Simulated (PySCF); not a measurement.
Isomers of [C5H11NP]+.

All values: PBE0/pcSseg-1 (PySCF) at GFN2-xTB geometries, gas phase, one conformer each.

Question: Rank by HOMO energy, highest first.
A. `[CH3:1][CH:2]([CH3:3])[PH2+:4][CH2:5][C:6]#[N:7]` (charge +1) with C1–C2–P4–C5 56°, C2–P4–C5–C6 51°
B. `[CH3:1][PH+:2]([CH3:3])[CH2:4][CH2:5][C:6]#[N:7]` (charge +1) with C1–P2–C4–C5 -173°, P2–C4–C5–C6 -41°
C. `[CH3:1][N:2]([CH3:3])[P+:4]1([CH3:5])[CH:6]=[CH:7]1` (charge +1) with C1–N2–P4–C5 164°

Answer: C (-11.66 eV), B (-13.63 eV), A (-14.07 eV).

Question: Rank by the highest IAO charge on any atom, highest value first.
A. `[CH3:1][N:2]([CH3:3])[P+:4]1([CH3:5])[CH:6]=[CH:7]1` (charge +1) with C1–N2–P4–C5 164°
B. `[CH3:1][CH2:2][CH2:3][PH2+:4][CH2:5][C:6]#[N:7]` (charge +1) with C1–C2–C3–P4 -54°, C2–C3–P4–C5 -160°, C3–P4–C5–C6 59°
C. `[CH3:1][PH+:2]([CH3:3])[CH2:4][CH2:5][C:6]#[N:7]` (charge +1) with C1–P2–C4–C5 -173°, P2–C4–C5–C6 -41°

Answer: A (+1.273 e), C (+1.075 e), B (+0.925 e).

Question: Rank by the lowest Hirshfeld charge on any atom, lowest value first.
A. `[CH3:1][N:2]([CH3:3])[P+:4]1([CH3:5])[CH:6]=[CH:7]1` (charge +1) with C1–N2–P4–C5 164°
B. `[CH3:1][CH:2]([CH3:3])[PH2+:4][CH2:5][C:6]#[N:7]` (charge +1) with C1–C2–P4–C5 56°, C2–P4–C5–C6 51°
C. `[CH3:1][PH+:2]([CH3:3])[CH2:4][CH2:5][C:6]#[N:7]` (charge +1) with C1–P2–C4–C5 -173°, P2–C4–C5–C6 -41°

Answer: C (-0.172 e), B (-0.145 e), A (-0.111 e).

All values together:

| SMILES | HOMO (eV) | LUMO (eV) | lowest IAO charge (e) | highest IAO charge (e) | lowest Hirshfeld charge (e) | highest Hirshfeld charge (e) |
| --- | --- | --- | --- | --- | --- | --- |
| CCC[PH2+]CC#N | -14.09 | -5.11 | -0.488 (C) | +0.925 (P) | -0.145 (N) | +0.495 (P) |
| C[PH+](C)CCC#N | -13.63 | -4.19 | -0.643 (C) | +1.075 (P) | -0.172 (N) | +0.483 (P) |
| CN(C)[P+]1(C)C=C1 | -11.66 | -5.58 | -0.643 (C) | +1.273 (P) | -0.111 (C) | +0.466 (P) |
| CC(C)[PH2+]CC#N | -14.07 | -4.99 | -0.489 (C) | +0.911 (P) | -0.145 (N) | +0.488 (P) |

Conformers: `[CH3:1][CH2:2][CH2:3][PH2+:4][CH2:5][C:6]#[N:7]` (charge +1) with C1–C2–C3–P4 -54°, C2–C3–P4–C5 -160°, C3–P4–C5–C6 59°; `[CH3:1][PH+:2]([CH3:3])[CH2:4][CH2:5][C:6]#[N:7]` (charge +1) with C1–P2–C4–C5 -173°, P2–C4–C5–C6 -41°; `[CH3:1][N:2]([CH3:3])[P+:4]1([CH3:5])[CH:6]=[CH:7]1` (charge +1) with C1–N2–P4–C5 164°; `[CH3:1][CH:2]([CH3:3])[PH2+:4][CH2:5][C:6]#[N:7]` (charge +1) with C1–C2–P4–C5 56°, C2–P4–C5–C6 51°.

Cost: 4 timed runs behind this (PBE0/pcSseg-1 NMR shielding; inputs of 18 atoms) needed 29 to 79 s of wall time each, on one thread of Intel Xeon Platinum 8259CL (where recorded). Some hosts were shared with other jobs, which can slow a run.
